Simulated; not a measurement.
Q: Species: the protactinium ion Pa+. Configuration: [Rn] 5f1 6d1 7s2 (not the ground configuration). Calculated with a radial shooting solver on a logarithmic mesh with Libxc functionals: Dirac Kohn-Sham, PBE, spin-unpolarised, spherical densities, finite nucleus; open shells fill j = l - 1/2 first; Fermi nuclear charge, rms radius 5.6995 fm. Some entries of the table are withheld. Estimate them.

| orbital | occ. | eigenvalue (hartree) | <r> (bohr) | r(max) (bohr) |
|---|---|---|---|---|
| 1s1/2 | 2 | -4139.449 | 0.01388 | 0.008290 |
| 2s1/2 | 2 | -770.2823 | 0.05750 | 0.04938 |
| 2p1/2 | 2 | -743.2198 | 0.04661 | 0.03532 |
| 2p3/2 | 4 | -610.0072 | 0.05670 | 0.04413 |
| 3s1/2 | 2 | -194.0165 | 0.1497 | 0.1393 |
| 3p1/2 | 2 | -181.5555 | 0.1406 | 0.1290 |
| 3p3/2 | 4 | -150.9550 | 0.1588 | 0.1465 |
| 3d3/2 | 4 | -130.8738 | 0.1370 | 0.1128 |
| 3d5/2 | 6 | -124.6276 | 0.1424 | 0.1174 |
| 4s1/2 | 2 | -49.37419 | 0.3258 | 0.3103 |
| 4p1/2 | 2 | -43.74808 | 0.3242 | 0.3062 |
| 4p3/2 | 4 | -35.81583 | 0.3605 | 0.3403 |
| 4d3/2 | 4 | -26.75996 | 0.3579 | 0.3284 |
| 4d5/2 | 6 | -25.29621 | 0.3688 | 0.3382 |
| 4f5/2 | 6 | -13.40880 | 0.3596 | (1) |
| 4f7/2 | 8 | -13.03145 | 0.3651 | (2) |
| 5s1/2 | 2 | -11.19413 | 0.6828 | (3) |
| 5p1/2 | 2 | -9.02628 | 0.7113 | 0.6671 |
| 5p3/2 | 4 | -7.17809 | 0.7899 | 0.7387 |
| 5d3/2 | 4 | -3.98833 | 0.8885 | 0.8017 |
| 5d5/2 | 6 | -3.71421 | 0.9165 | 0.8254 |
| 6s1/2 | 2 | -2.03433 | 1.495 | 1.378 |
| 6p1/2 | 2 | -1.39966 | 1.664 | 1.502 |
| 6p3/2 | 4 | -1.08141 | 1.882 | 1.686 |
| 5f5/2 | 1 | -0.46821 | 1.447 | 1.083 |
| 5f7/2 | 0 | -0.43894 | 1.484 | 1.104 |
| 7s1/2 | 2 | -0.37602 | 3.657 | 3.287 |
| 6d3/2 | 1 | (4) | 2.729 | 2.240 |
| 6d5/2 | 0 | (5) | 2.847 | 2.333 |

A: 
(1) 4f5/2 r(max) (bohr): 0.2887
(2) 4f7/2 r(max) (bohr): 0.2931
(3) 5s1/2 r(max) (bohr): 0.6476
(4) 6d3/2 eigenvalue (hartree): -0.36750
(5) 6d5/2 eigenvalue (hartree): -0.34265

The run behind this took 0.28 s on one thread (processor not recorded).
